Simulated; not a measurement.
Mt I, configuration [Rn] 5f14 6d6 7s2 6f1 (a chosen configuration; the ground configuration is not known). Method: Dirac Kohn-Sham, SOGGA, spin-unpolarised, spherical densities, finite nucleus; open shells are shared between the two j in proportion to 2j + 1; Fermi nuclear charge, rms radius 6.02 fm (estimated from 0.836 A^(1/3) + 0.57 fm); computed with a radial shooting solver on a logarithmic mesh with Libxc functionals.

Unscreened Slater integrals over Kohn-Sham orbitals (hartree). Large and small components are both included.

\begin{tabular}{lr}
integral & value \\ \hline
F0(6f7/2,6f7/2) & 0.051509 \\
F2(6f7/2,6f7/2) & 0.029822 \\
F4(6f7/2,6f7/2) & 0.020316 \\
F6(6f7/2,6f7/2) & 0.015201 \\
F0(6f7/2,6f5/2) & 0.051511 \\
F2(6f7/2,6f5/2) & 0.029821 \\
F4(6f7/2,6f5/2) & 0.020315 \\
G2(6f7/2,6f5/2) & 0.029821 \\
G4(6f7/2,6f5/2) & 0.020315 \\
G6(6f7/2,6f5/2) & 0.015200 \\
F0(6f7/2,6d5/2) & 0.063296 \\
F2(6f7/2,6d5/2) & 0.0017194 \\
F4(6f7/2,6d5/2) & 0.00019125 \\
G1(6f7/2,6d5/2) & 0.00010751 \\
G3(6f7/2,6d5/2) & 6.1442e-05 \\
G5(6f7/2,6d5/2) & 4.2048e-05 \\
F0(6f7/2,7s1/2) & 0.063288 \\
G3(6f7/2,7s1/2) & 0.00014108 \\
F0(6f5/2,6f5/2) & 0.051513 \\
F2(6f5/2,6f5/2) & 0.029821 \\
F4(6f5/2,6f5/2) & 0.020315 \\
F0(6f5/2,6d5/2) & 0.063308 \\
F2(6f5/2,6d5/2) & 0.0017225 \\
F4(6f5/2,6d5/2) & 0.00019273 \\
G1(6f5/2,6d5/2) & 0.00011075 \\
G3(6f5/2,6d5/2) & 6.3089e-05 \\
G5(6f5/2,6d5/2) & 4.3121e-05 \\
F0(6f5/2,7s1/2) & 0.063299 \\
G3(6f5/2,7s1/2) & 0.00014330 \\
F0(6d5/2,6d5/2) & 0.46816 \\
F2(6d5/2,6d5/2) & 0.24651 \\
F4(6d5/2,6d5/2) & 0.16380 \\
F0(6d5/2,7s1/2) & 0.39621 \\
G2(6d5/2,7s1/2) & 0.15167 \\
F0(7s1/2,7s1/2) & 0.35748 \\
\end{tabular}

Run time: the run behind this took 0.42 s of wall time on one thread (processor not recorded).
